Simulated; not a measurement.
Isomers of C₂H₄GaNO, relaxed with PBE0-D4/def2-TZVP; electronic energies, one conformer each and not always the lowest. Functionals use def2-TZVPP; CBS adds triple-zeta CCSD(T) − MP2 to the MP2 limit of def2-TZVPP and def2-QZVPP.

Outer-core shells of Ga are correlated without core-valence functions. Scalar relativity is left out up to krypton. Spin–orbit coupling is left out.

(1) Order them by energy at frozen-core CCSD(T)/CBS, lowest first. (Estimate.)
A. `[CH3][GaH][N]=C=O`
B. `O[C]1([GaH2])C=N1`
C. `O=[C]1N[CH2][GaH]1`

(2) How do B3LYP-D4, B3LYP, r2SCAN-D4, HF/CBS(def2) place them (kcal/mol, against `[CH3][GaH][N]=C=O`)? (An estimate is asked.)

## Answers

(1) A (0.0 kcal/mol), C (47.6 kcal/mol), B (91.2 kcal/mol).

(2) The program gave:
```
              isomer  B3LYP-D4  B3LYP  r2SCAN-D4  HF/CBS(def2)
 `O[C]1([GaH2])C=N1`      96.2   97.2       96.0         103.0
`O=[C]1N[CH2][GaH]1`      48.1   49.2       47.6          59.6
```

B3LYP here is the variant with VWN-RPA as its local correlation; programs differ in this.

Wall times of runs on species here (9 atoms): PBE0-D4/def2-TZVPP single point (3 runs), 2.5 to 2.9 s each; CCSD(T)/def2-TZVPP single point (3 runs), 1.9 to 2.7 min each. They ran on 4 threads of Arm Neoverse V1 or Arm Neoverse V2 (where recorded). Some hosts were shared, so the times are rough. The program was a development build.
